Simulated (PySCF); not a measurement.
## How the electrostatic solvation energy scales with the dielectric constant

System: silicon monoxide (OSi), singlet, geometry from GFN2-xTB. Level: PBE0/6-31G* (PySCF). Sums are taken with unrounded values, so a last digit can differ.

IEF-PCM at a fixed geometry gives E(solvent) - E(gas) = -3.96 kcal/mol in dichloromethane (ε = 8.93). Other solvents: chloroform (ε = 4.7113), n-hexane (ε = 1.8819).

Q: Estimate the other solvents by scaling with f(ε) = (ε - 1)/(2ε + 1) (Onsager, for a dipole).

A: f = 0.4205 for dichloromethane; each estimate is -3.96 × f(ε)/0.4205.
| solvent | f(ε) | estimate (kcal/mol) | IEF-PCM run (kcal/mol) |
|---|---|---|---|
| chloroform | 0.3561 | -3.35 | -3.30 |
| n-hexane | 0.1851 | -1.74 | -1.64 |
The scaling leaves out higher multipoles, the cavity's shape and the solute's polarisation. Cavity and dispersion terms are in neither column.
